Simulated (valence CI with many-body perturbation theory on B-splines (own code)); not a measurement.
Forbidden lines of Cf66+

Level of theory: configuration interaction combined with many-body perturbation theory (CI+MBPT): four valence electrons over a frozen Dirac-Fock core [Ar] 3d10, radial functions for each j: 11 s, 11 p, 10 d, 8 f, 5 g, 2 h, with the one-electron correlation potential Σ1 (screened to all orders), the two-electron term Σ2, the three-electron term Σ3, Breit, model QED; selected single and double excitations, second order for the rest, scaled by the run's own slope (own B-spline code, finite nucleus).

No measured spectrum was set against this ion. As an estimate, large intervals hold to a few tenths of a per cent, small ones and those within an open d or f shell to about a per cent. Among the levels kept, up to 570 cm⁻¹ of a level comes from second order outside the variational space, and about a tenth of that is noise between levels of different J, which matters for small intervals.

Lines 1 to 14 of 14 in falling wavelength, among levels below 1757.6 eV, chosen from the decays that carry over 1 % of a level's rate. Wavelengths and rates use the calculated energies. Electric multipoles are in the length gauge with retardation, E1 and E2 with the static RPA response of the core. M1 uses the relativistic operator with retardation. Weak lines are less certain than strong ones. Lines between different terms over intervals too small for the method are left out, as are lines whose strength nearly cancels. The highest levels of a list are the least certain.

Levels are named by their leading jj configuration (3d3/2^4 stands for four electrons in 3d with j = 3/2), which in mixed levels can hold well under half, so a name can repeat and another be missing.

| λ vac (nm) | Upper | Lower | Type | A (s⁻¹) | Branch % |
| --- | --- | --- | --- | --- | --- |
| 2.900 | (4s^2 4p3/2 4d5/2) J=4 | (4s^2 4p1/2 4d5/2) J=3 | M1 | 3.72e+08 | 42.0 |
| 2.900 | (4s^2 4p3/2 4d5/2) J=4 | (4s^2 4p1/2 4d5/2) J=3 | E2 | 2.43e+07 | 2.7 |
| 2.889 | (4s^2 4p3/2 4d5/2) J=4 | (4s^2 4p1/2 4d5/2) J=2 | E2 | 4.32e+07 | 4.9 |
| 2.849 | (4s^2 4p1/2 4p3/2) J=1 | (4s^2 4p1/2^2) J=0 | M1 | 4.85e+08 | 100.0 |
| 2.817 | (4s^2 4p3/2^2) J=2 | (4s^2 4p1/2 4p3/2) J=2 | M1 | 3.74e+08 | 15.3 |
| 2.817 | (4s^2 4p3/2^2) J=2 | (4s^2 4p1/2 4p3/2) J=2 | E2 | 1.10e+08 | 4.5 |
| 2.809 | (4s^2 4p1/2 4p3/2) J=2 | (4s^2 4p1/2^2) J=0 | E2 | 6.18e+07 | 100.0 |
| 2.778 | (4s^2 4p3/2^2) J=2 | (4s^2 4p1/2 4p3/2) J=1 | M1 | 3.78e+08 | 15.5 |
| 2.778 | (4s^2 4p3/2^2) J=2 | (4s^2 4p1/2 4p3/2) J=1 | E2 | 4.85e+07 | 2.0 |
| 2.732 | (4s^2 4p3/2^2) J=0 | (4s^2 4p1/2 4p3/2) J=2 | E2 | 1.78e+08 | 8.4 |
| 2.696 | (4s^2 4p3/2^2) J=0 | (4s^2 4p1/2 4p3/2) J=1 | M1 | 8.11e+08 | 38.3 |
| 1.474 | (4s 4p1/2 4p3/2 4d3/2) J=4 | (4s^2 4p1/2 4p3/2) J=2 | E2 | 1.31e+09 | 1.4 |
| 1.460 | (4s 4p1/2^2 4d3/2) J=2 | (4s^2 4p1/2^2) J=0 | E2 | 1.52e+09 | 1.1 |
| 1.431 | (4p1/2^2 4d3/2^2) J=0 | (4s 4p1/2^2 4d3/2) J=2 | E2 | 5.21e+09 | 1.3 |

Cost: the calculation behind this took 4.4 min of wall time on one thread of Arm Neoverse N1. The host was shared with other jobs.
